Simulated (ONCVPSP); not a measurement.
u(r) = r·R(r): atom against pseudo-atom (Po (Z = 84))

Columns: radius, all-electron u(r) and pseudo u(r) of the 5p shell (level -106.14 eV) of polonium in the configuration [Kr] 4d10 4f14 5s2 5p6 5d10 6s2 6p4; PBEsol, scalar-relativistic, ONCV scheme, ONCVPSP 4.0.1.

```csv
r (bohr),all-electron,pseudo
0.065,-0.0318,0.0125
0.130,0.4655,0.0501
0.195,-0.0157,0.1136
0.260,-0.5507,0.2033
0.325,-0.6840,0.3176
0.390,-0.4675,0.4524
0.455,-0.0803,0.6007
0.520,0.3332,0.7525
0.585,0.6898,0.8966
0.650,0.9565,1.0215
0.715,1.1294,1.1175
0.780,1.2189,1.1780
0.845,1.2423,1.2005
0.910,1.2159,1.1859
0.975,1.1559,1.1394
1.040,1.0747,1.0680
1.105,0.9822,0.9804
1.170,0.8855,0.8851
1.235,0.7896,0.7894
1.300,0.6979,0.6976
1.365,0.6123,0.6121
1.430,0.5339,0.5337
1.495,0.4632,0.4630
1.560,0.4001,0.3999
1.625,0.3443,0.3442
1.690,0.2953,0.2952
```

How many radial nodes do the two functions have?

The all-electron 5p function has n − l − 1 = 3; the pseudo-wave has 0, since the states of the same l below it are removed with the core.

At about which radius was the pseudo-wave matched?

1.20 bohr, where the columns begin to agree (steps of 0.07 bohr).

Is the pseudo-wave norm-conserving?

Yes: the ONCV scheme keeps the norm inside the radius equal to the all-electron one, which fixes the energy derivative of the logarithmic derivative at the level.

Run time: the ONCVPSP run behind this took 5 s (wall time) on one thread (processor not recorded).
